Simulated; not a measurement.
Spin states of W(C6H5CF3)(CO)3 (C₁₀H₅F₃O₃W), formally d⁶, each relaxed with PBE-D4/def2-SVP. Electronic energies in the gas phase.

In the def2 sets W takes a core potential; there is no spin–orbit coupling. LC-ωPBE has ω = 0.4 bohr⁻¹. Correlated methods freeze 16 core orbitals; core or outer-core shells of W are correlated, in sets that lack core-valence functions. Single mean-field runs in def2-TZVP are fitted with def2-universal-jkfit.

Singlet geometry:

```xyz
22

W    -0.777   -0.358    0.509
C     1.136    0.181   -0.756
C     2.106   -0.746   -1.445
F     1.490   -1.502   -2.382
F     2.715   -1.572   -0.565
F     3.083   -0.045   -2.076
C     1.358    0.590    0.599
C     0.493    1.537    1.227
C    -0.663    1.995    0.523
C    -0.894    1.616   -0.837
C    -0.020    0.671   -1.452
H     2.216    0.179    1.148
H     0.675    1.850    2.263
H    -1.368    2.674    1.023
H    -1.772    1.990   -1.379
H    -0.218    0.321   -2.474
C    -2.465   -0.306    1.573
O    -3.452   -0.231    2.195
C    -0.168   -1.809    1.732
O     0.241   -2.639    2.445
C    -1.624   -1.790   -0.591
O    -2.092   -2.606   -1.281
```

Triplet geometry:

```xyz
22

W     0.2266   -0.5826   -0.7878
C    -0.8839    0.8719    0.5875
C    -2.2089    1.5097    0.2969
F    -3.1839    0.5792    0.1409
F    -2.1611    2.2590   -0.8335
F    -2.6102    2.3356    1.2993
C     0.3569    1.5681    0.2691
C     1.5911    1.0067    0.6532
C     1.6671   -0.1433    1.5157
C     0.4475   -0.8790    1.7284
C    -0.8103   -0.3542    1.3720
H     0.3179    2.4865   -0.3318
H     2.5158    1.5124    0.3379
H     2.6373   -0.5804    1.7811
H     0.4811   -1.8471    2.2499
H    -1.7353   -0.8983    1.6052
C     1.8120   -1.7916   -1.1381
O     2.7285   -2.4873   -1.3160
C     0.5389    0.0849   -2.6377
O     0.7022    0.5095   -3.7139
C    -0.8730   -2.1354   -1.3746
O    -1.5566   -3.0242   -1.7037
```

Only these spin states were relaxed. A quintet, which d6 allows, wasn't run and may lie lower.

Second-order perturbation terms are unreliable where d shells bring near-degenerate states, and here MP2/def2-TZVP lies more than 0.4 eV from the median of the functionals without such a term.

| level | triplet − singlet (kcal/mol) | lowest of these | remarks |
| --- | --- | --- | --- |
| HF/def2-TZVP | 30.6 | singlet | spin-contaminated (⟨S²⟩ 2.13) (triplet), test for broken spin undecided (singlet) |
| r2SCAN-D4/def2-TZVP | 49.9 | singlet | – |
| r2SCAN0-D4/def2-TZVP | 49.0 | singlet | – |
| LC-ωPBE/def2-TZVP | 46.6 | singlet | – |

Problem. Estimate the rows for PBE0-D4/def2-TZVP, PBE-QIDH/def2-TZVP, RPA@PBE/def2-TZVP, MP2/def2-TZVP.

Solution. 
```tsv
level	triplet − singlet (kcal/mol)	lowest of these	remarks
PBE0-D4/def2-TZVP	51.3	singlet	–
PBE-QIDH/def2-TZVP	58.5	singlet	test for broken spin undecided (singlet)
RPA@PBE/def2-TZVP	52.7	singlet	test for broken spin undecided (singlet)
MP2/def2-TZVP	77.3	singlet	spin-contaminated (⟨S²⟩ 2.13) (triplet), test for broken spin undecided (singlet)
```



Problem. How do the metal–ligand distances follow the spin state?

Solution. 
```
  state  donor atoms  mean metal–ligand distance (Å)  range (Å)  Mulliken spin on the metal (PBE0)
singlet            9                           2.240  1.99–2.39                                  0
triplet            9                           2.327  1.99–2.75                               0.80
```

⟨S²⟩ at PBE0-D4/def2-TZVP: singlet 0.00 (pure 0.00), triplet 2.02 (pure 2.00).

Time and hardware: 16 timed runs behind this (inputs of 22 atoms) took 3.7 to 74 s of wall time each (median 11 s), on one NVIDIA H100 GPU, with 2 threads of AMD EPYC 7R13. Among them: PBE0-D4/def2-TZVP single point (2 runs), 4.5 to 10 s each; r2SCAN-D4/def2-TZVP single point (2 runs), 3.7 to 11 s each; r2SCAN0-D4/def2-TZVP single point (2 runs), 4.8 to 12 s each; LC-wPBE/def2-TZVP single point (2 runs), 4.7 to 12 s each; MP2/def2-TZVP single point (2 runs), 6 to 12 s each; PBE-D4/def2-SVP relaxation (2 runs), 17 to 74 s each. Launch command: `dft run in.yaml --threads 2 --pin off --events-out ev --progress --plain --max-ram 22528MiB --backend cuda --devices 0, --max-vram 18GiB`. The times give a sense of scale, and aren't a controlled comparison. The hosts and some GPUs were shared, and the program was a development build.
